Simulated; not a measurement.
`OBN([SiH3])[SiH3]` + `CSC=N` → `CSC(=N)BO` + `[SiH3]N[SiH3]`  (formal exchange of groups at a B–N bond)

Gas-phase electronic energies from the program, PBE0-D4/def2-TZVP geometries. CCSD(T)/CBS is the MP2 limit (def2-TZVPP, def2-QZVPP) plus CCSD(T) − MP2 in def2-TZVPP, frozen cores. This one scheme is used for every species. Functionals use def2-TZVPP. One conformer a species, not always the lowest.

| level | ΔE (kJ/mol) |
| --- | --- |
| r2SCAN-D4 | 99.0 |
| CCSD(T)/def2-TZVPP | 100.5 |

Q: What does CCSD(T)/CBS give? (Best estimate.)

A: Computed: +99.7 kJ/mol. The listed levels differ from it by -0.7, 0.8 kJ/mol.

Largest T1 diagnostic among the species: 0.015.

In def2-TZVPP, CCSD(T) changes the Hartree–Fock value by −10.7 kJ/mol (the triples alone add −2.4 kJ/mol) and MP2 changes it by −8.0 kJ/mol. From PBE to PBE0 (25 % exact exchange), in def2-TZVPP and without D4, ΔE moves by +6.0 kJ/mol.

CCSD(T)/CBS has its own doubt, a few kJ/mol and more with outer-core shells, so smaller differences from it don't rank the levels.

Wall-clock times of runs on species here: PBE0-D4/def2-TZVP vibrational analysis (3 runs), 1.7 to 3.8 min each. They ran on 2 to 4 threads of Arm Neoverse V2 or Intel Xeon Platinum 8375C (where recorded). Some shared hosts; development build.
